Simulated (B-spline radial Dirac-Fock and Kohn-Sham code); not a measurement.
Method: independent-particle radiative and Coulomb Auger rates from relativistic LDA hole-state orbitals, with Dirac-Fock energies. Computed with an atomic code on a B-spline grid. Free neutral atoms.

Task: Order these holes by natural width, smallest first.
A. Pd L2 (2p1/2)
B. Yb L2 (2p1/2)
C. Kr L3 (2p3/2)
D. Sg M5 (3d5/2)
E. Hg K (1s)

Result: C (1.20 eV), A (2.25 eV), B (4.40 eV), D (5.47 eV), E (53.1 eV).
